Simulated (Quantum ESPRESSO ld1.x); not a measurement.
Results of a calculation; reference values are marked as such.
Input file for ld1.x (Quantum ESPRESSO 7.5):

```
 &input
    atom='Fm',
    iswitch=1,
    rel=0,
    lsd=1,
    dft='SLA-VWN',
    config='[Xe] 4f14 5d10 5f12 6s1.5 6p6 7p0.5',
    verbosity='high',
    prefix='ld1',
    max_out_wfc=37,
    file_charge='ld1.rho',
 /
```

Output (excerpt):

```
     Program LD1 v.7.5 starts

     --------------------------- All-electron run ----------------------------

     atomic number is100.00
     dft =SLA-VWN   lsd =1 sic =0 latt =0  beta=0.20 tr2=1.0E-14
     Exchange-correlation= SLA-VWN
                           (   1   2   0   0   0   0   0)
     mesh =2027 r(mesh) =  99.76624 a.u. xmin = -7.00 dx = 0.00800
     1 Ry =  13.60569312 eV

     n l     nl                  e(Ry)          e(Ha)          e(eV)
     1 0     1S 1( 1.00)   -8775.855131180   -4387.927565590-119401.5918067
     2 0     2S 1( 1.00)   -1548.865569000    -774.432784500 -21073.3896206
     2 1     2P 1( 3.00)   -1503.203909420    -751.601954710 -20452.1310929
     3 0     3S 1( 1.00)    -401.553064533    -200.776532266  -5463.4077686
     3 1     3P 1( 3.00)    -378.714016596    -189.357008298  -5152.6666912
     4 0     4S 1( 1.00)    -106.120295792     -53.060147896  -1443.8401787
     4 1     4P 1( 3.00)     -95.253031167     -47.626515584  -1295.9835111
     3 2     3D 1( 5.00)    -335.896034390    -167.948017195  -4570.0983651
     5 0     5S 1( 1.00)     -23.937432482     -11.968716241   -325.6853605
     5 1     5P 1( 3.00)     -19.500168452      -9.750084226   -265.3133078
     4 2     4D 1( 5.00)     -74.861769715     -37.430884857  -1018.5462654
     4 3     4F 1( 7.00)     -46.325204184     -23.162602092   -630.2865120
     5 2     5D 1( 5.00)     -11.609005260      -5.804502630   -157.9485630
     5 3     5F 1( 7.00)      -2.302640651      -1.151320326    -31.3290221
     6 0     6S 1( 1.00)      -4.120708982      -2.060354491    -56.0651019
     6 1     6P 1( 3.00)      -2.900322246      -1.450161123    -39.4608944
     7 1     7P 1( 0.50)      -0.824146675      -0.412073338    -11.2130868
     1 0     1S 2( 1.00)   -8775.852649421   -4387.926324711-119401.5580406
     2 0     2S 2( 1.00)   -1548.860631044    -774.430315522 -21073.3224363
     2 1     2P 2( 3.00)   -1503.200282354    -751.600141177 -20452.0817441
     3 0     3S 2( 1.00)    -401.523894654    -200.761947327  -5463.0108922
     3 1     3P 2( 3.00)    -378.686603003    -189.343301501  -5152.2937102
     4 0     4S 2( 1.00)    -106.102155134     -53.051077567  -1443.5933624
     4 1     4P 2( 3.00)     -95.234349703     -47.617174852  -1295.7293368
     3 2     3D 2( 5.00)    -335.874456923    -167.937228461  -4569.8047887
     5 0     5S 2( 1.00)     -23.846054239     -11.923027119   -324.4420962
     5 1     5P 2( 3.00)     -19.406417745      -9.703208872   -264.0377645
     4 2     4D 2( 5.00)     -74.841603582     -37.420801791  -1018.2718912
     4 3     4F 2( 7.00)     -46.298997355     -23.149498677   -629.9299499
     5 2     5D 2( 5.00)     -11.510618603      -5.755309302   -156.6099444
     5 3     5F 2( 5.00)      -2.203359074      -1.101679537    -29.9782274
     6 0     6S 2( 0.50)      -4.043193195      -2.021596598    -55.0104459
     6 1     6P 2( 3.00)      -2.834345637      -1.417172819    -38.5632369
     7 1     7P 2( 0.00)      -0.784428326      -0.392214163    -10.6726911

     final scf error:  7.1E-15 reached in  29 iterations

     Etot =  -62550.550910 Ry,  -31275.275455 Ha, -851043.600358 eV
     Total magnetization:    3.00 Bohr mag.

     Ekin =   62534.645368 Ry,   31267.322684 Ha,  850827.194437 eV
     Encl = -148365.004130 Ry,  -74182.502065 Ha,-2018608.716387 eV
     Eh   =   24256.454080 Ry,   12128.227040 Ha,  330025.870465 eV
     Exc  =    -976.646228 Ry,    -488.323114 Ha,  -13287.948872 eV
```

Run on one thread of a shared host, so times are rough (Intel(R) Xeon(R) Processor @ 2.60GHz): 0.59 s of CPU time, 1.2 s wall, 29 iterations on 2027 mesh points.
